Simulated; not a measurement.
Reactions of C₂H₇BClN, SMILES `CC(Cl)BN`.

Gas-phase electronic energies from the program, PBE0-D4/def2-TZVP geometries. CBS: MP2 limit from def2 TZ/QZ plus the TZ coupled-cluster correction, frozen cores. This one scheme is used for every species, atoms too. DFT in def2-TZVPP. Open shells (•) are unrestricted, without spin–orbit coupling. Spin–orbit coupling would lower the free atoms: a little for B, C, Cl. def2 core potentials past Kr. For I outer-core shells are correlated without core-valence functions, so the limit isn't a true one: a few kJ/mol of doubt a bond, and 10 to 20 or more in all where bonds break to atoms. One conformer a species, not always the lowest. Close contacts that the SMILES don't draw, and that count in the energies: Cl···B 2.13 Å in `BC(C)Cl`.

```tsv
reaction	MP2/CBS(def2) (kJ/mol)	ωB97X-V (kJ/mol)	PBE0-D4 (kJ/mol)	HF/CBS(def2) (kJ/mol)
`CC(Cl)BN` → `CB(N)CCl`	-37	-37	-39	-37
`CC(Cl)BN` + silanol → `NBO[SiH3]` + `CCCl`	-118	-122	-118	-144
`CC(Cl)BN` + `ClCCCl` → `NBCl` + `CC(Cl)CCCl`	-128	-122	-121	-122
`CC(Cl)BN` + `N=CO` → `NB/N=C/O` + `CCCl`	-69	-69	-70	-84
`CC(Cl)BN` + H₂ → `CCCl` + `BN`	-15	-24	-20	-49
`CC(Cl)BN` + `O[SiH]1CN1` → `BC(C)Cl` + `N[Si]1(O)CN1`	68	74	72	81
`CC(Cl)BN` + NH₃ → `NBN` + `CCCl`	-89	-92	-91	-107
`CC(Cl)BN` → B• + 2 C• + Cl• + 7 H• + N•	4577	4533	4555	3355
`CC(Cl)BN` + `OI` → `NBO` + `CC(Cl)I`	-230	-206	-210	-220
`CC(Cl)BN` + `BC(C)C` → `CC(C)BN` + `BC(C)Cl`	-15	-9	-16	9
```

(1) Give the CCSD(T)/CBS values in the same order. (Best estimate.)

Largest T1 diagnostic: 0.015, for `NB/N=C/O`.

Results:

(1) The program gave: -37, -119, -123, -66, -20, 71, -87, 4511, -214, -12 kJ/mol.

Wall times of runs on species here (2 to 15 atoms): PBE0-D4/def2-TZVPP single point (22 runs), 0.05 to 6 s each on 2 to 4 threads, plus one NVIDIA H100 GPU for one of the runs; PBE0-D4/def2-TZVP vibrational analysis (19 runs), 0.15 s to 5.3 min each on 2 to 4 threads, plus one NVIDIA H100 GPU for one of the runs. They ran on various AMD EPYC, Arm Neoverse and Intel Xeon processors (where recorded). Some hosts and some GPUs were shared, so the times are rough. The program was a development build.
